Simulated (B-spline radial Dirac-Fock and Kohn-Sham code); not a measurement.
## EELS cross sections of the U O1 edge

System: neutral uranium in the configuration [Rn] 5f3 6d1 7s2. These are calculated numbers from a radial atomic solver; the model is the first Born approximation with generalised oscillator strengths from a Dirac-Hartree-Slater potential (longitudinal and transverse terms; continuum final states only, so no white lines or fine structure). The edge is taken at 321.0 eV (tabulated value).

Partial cross sections σ(β, Δ) in barn, integrated over a window Δ above the edge and up to the collection semi-angle β, for parallel illumination:

```
E₀ (kV)  β (mrad)  Δ = 25 eV  Δ = 50 eV  Δ = 100 eV  Δ = 200 eV  Δ = 300 eV
     60         5       61.4        111         186         276         323
     60        10        117        213         362         554         665
     60       100        926       1770        3210        5130        6150
     80        10        112        205         350         540         653
     80        20        184        334         564         866        1050
     80       100        747       1430        2620        4260        5180
    100         5       65.1        119         202         307         367
    100        10          ?          ?           ?           ?           ?
    100       100        634       1220        2230        3640        4470
    120        20        174        316         528         802         972
    200        20        179        325         538         796         951
    200       100        405        778        1420        2330        2870
    300         5       65.0        120         208         326         400
    300        20        199        364         606         884        1040
```

**Question.** Give the row for 100 kV and 10 mrad.

**Answer.** 107 b for 25 eV, 197 b for 50 eV, 338 b for 100 eV, 524 b for 200 eV, 637 b for 300 eV.
